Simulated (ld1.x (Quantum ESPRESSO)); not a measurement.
# PBE ultrasoft dataset for nitrogen (N), non-relativistic all-electron reference.

```json
{"Element": "N (Z = 7)", "Generator": "ld1.x (Quantum ESPRESSO) 7.5", "Type": "ultrasoft", "Functional": "PBE", "Relativity": "non-relativistic", "Frozen core": "[He]", "Valence charge": "5", "Reference configuration": "2s2 2p2 (charge +1)", "Partial waves": "2s (bound): rcut 0.85, rcutus 1.10 bohr; 2s channel at 1.6 Ry: rcut 0.85, rcutus 1.10 bohr; 2p (bound): rcut 1.30, rcutus 1.50 bohr; 2p channel at -1.15 Ry: rcut 1.30, rcutus 1.50 bohr; 3d channel at 0.1 Ry: rcut 1.35, rcutus 1.65 bohr; 3d channel at 2.05 Ry: rcut 1.35, rcutus 1.65 bohr", "Local potential": "all-electron potential smoothed inside 0.95 bohr (lloc = -2)", "Core correction": "none", "Augmentation charge": "PSQ, inside the norm-conserving radii"}
```

(1) Estimate the cutoffs (Ry, on a coarse ladder) from which the occupation-weighted sum of valence levels, in a spherical-Bessel basis at the reference potential, stays within 10 and 1 mRy of its value at 400 Ry.

(2) What does a ghost test show?

(3) Is the overlap operator S = 1 + Σ q|β⟩⟨β| positive definite (Bessel basis up to 400 Ry)?

(4) Which valence shell sets the plane-wave cutoff?

Results:

(1) 30 Ry and 45 Ry.

(2) No extra level below or beside the all-electron valence levels (s, p, d, f tested).

(3) Yes: its lowest eigenvalue is 0.55 (s channel).

(4) 2p: its level needs 35 Ry to come within 1 mRy, against 18 Ry for 2s.

Test run stopped at test 1 of 7 (negative rho).

Timing: the calculation behind this took 0.83 s of wall time on one thread (processor not recorded).
